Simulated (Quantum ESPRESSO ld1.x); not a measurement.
Problem. These are the eigenvalues of the occupied orbitals of an atom or ion with whole-number occupations (hartree). Calculated with ld1.x of Quantum ESPRESSO 7.5: Dirac Kohn-Sham, PBEsol, spin-unpolarised, spherical densities, point nucleus.

orbital  eigenvalue
1s1/2      -5263.01
2s1/2      -1035.89
2p1/2      -1001.75
2p3/2      -786.633
3s1/2      -286.789
3p1/2      -271.405
3p3/2      -220.689
3d3/2      -197.418
3d5/2      -187.687
4s1/2      -94.3063
4p1/2      -87.2341
4p3/2      -73.3247
4d3/2      -62.4222
4d5/2      -59.9412
4f5/2      -45.6186
4f7/2      -44.9198
5s1/2      -39.2692
5p1/2      -36.2567
5p3/2      -32.1816
5d3/2      -27.6467
5d5/2      -26.9507

Which element is it, and in what charge state? The configuration may be excited. Open shells, if any, are shared by 2j + 1.

Solution. Z = 100, fermium, charge +26: Fm26+ in [Xe] 4f14 5d6. The list shows which subshells hold electrons but not how many an open one holds; the 1s level, -5263 hartree, gives Z - s = 102.6 by -(Z - s)^2/2, which with screening and relativity narrows Z to a few neighbours, and the depths of the outer levels then fix element, charge and occupations together.

The run behind this needed 0.71 s on one thread (processor not recorded).
